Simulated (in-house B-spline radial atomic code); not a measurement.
Inner levels of meitnerium as electrons are removed. A shift is the extra binding of the orbital against the neutral atom ([Rn] 5f14 6d7 7s2). Computed with a B-spline radial code for spherical atoms: non-relativistic Hartree-Fock, average of the configuration, point nuclei.

For ions that NIST doesn't list, the configuration is carried over from the isoelectronic series.

This level leaves out relativity, spin-orbit splitting included, which matters for heavy ions.

| ion | configuration | shift of 2p (eV) | shift of 4f (eV) | shift of 5s (eV) | radius of 2p (bohr) | radius of 4f (bohr) | radius of 5s (bohr) | Σ<r²> (bohr²) | change of density at nucleus (bohr⁻³) |
| --- | --- | --- | --- | --- | --- | --- | --- | --- | --- |
| Mt31+ | [Xe] 4f14 5d10 | 895.14 | 868.41 | 795.87 | 0.048534 | 0.25724 | 0.5486 | 9.4956 | -1.183 |
| Mt32+ | [Xe] 4f14 5d9 | 946.87 | 915.49 | 834.86 | 0.048533 | 0.25691 | 0.54632 | 9.0535 | 42.671 |
| Mt33+ | [Xe] 4f14 5d8 | 999.32 | 963.11 | 874.19 | 0.048531 | 0.25658 | 0.54406 | 8.6217 | 87.53 |
| Mt34+ | [Xe] 4f14 5d7 | 1052.48 | 1011.26 | 913.86 | 0.04853 | 0.25623 | 0.54182 | 8.1999 | 133.43 |
| Mt35+ | [Xe] 4f14 5d6 | 1106.36 | 1059.94 | 953.86 | 0.048528 | 0.25588 | 0.53959 | 7.7876 | 180.37 |
| Mt36+ | [Xe] 4f14 5d5 | 1160.95 | 1109.15 | 994.2 | 0.048527 | 0.25552 | 0.53737 | 7.3847 | 228.33 |
| Mt37+ | [Xe] 4f14 5d4 | 1216.24 | 1158.88 | 1034.87 | 0.048525 | 0.25515 | 0.53517 | 6.9906 | 277.33 |
| Mt38+ | [Xe] 4f14 5d3 | 1272.25 | 1209.13 | 1075.86 | 0.048524 | 0.25478 | 0.53299 | 6.6053 | 327.35 |
| Mt39+ | [Xe] 4f14 5d2 | 1328.96 | 1259.89 | 1117.18 | 0.048522 | 0.25439 | 0.53082 | 6.2283 | 378.41 |
| Mt40+ | [Xe] 4f14 5d1 | 1386.37 | 1311.17 | 1158.83 | 0.04852 | 0.254 | 0.52867 | 5.8594 | 430.49 |
| Mt41+ | [Xe] 4f14 | 1444.49 | 1362.96 | 1200.8 | 0.048518 | 0.2536 | 0.52653 | 5.4984 | 483.6 |
| Mt42+ | [Kr] 4d10 4f14 5s2 5p5 | 1503.47 | 1415.75 | 1240.54 | 0.048517 | 0.25321 | 0.5245 | 5.1566 | 540.76 |
| Mt43+ | [Kr] 4d10 4f14 5s2 5p4 | 1563.04 | 1468.97 | 1280.53 | 0.048515 | 0.2528 | 0.52249 | 4.8207 | 598.81 |
| Mt44+ | [Kr] 4d10 4f14 5s2 5p3 | 1623.19 | 1522.61 | 1320.79 | 0.048513 | 0.2524 | 0.52049 | 4.4906 | 657.8 |
| Mt45+ | [Kr] 4d10 4f14 5s2 5p2 | 1683.92 | 1576.67 | 1361.29 | 0.048511 | 0.25199 | 0.51852 | 4.1662 | 717.68 |
| Mt46+ | [Kr] 4d10 4f14 5s2 5p1 | 1745.23 | 1631.15 | 1402.05 | 0.048509 | 0.25157 | 0.51657 | 3.8472 | 778.5 |
| Mt47+ | [Kr] 4d10 4f14 5s2 | 1807.12 | 1686.05 | 1443.07 | 0.048507 | 0.25115 | 0.51464 | 3.5336 | 840.23 |

Run times: 18 timed runs behind this needed 0.06 to 0.25 s of wall time each (median 0.1 s), on one thread (processor not recorded).
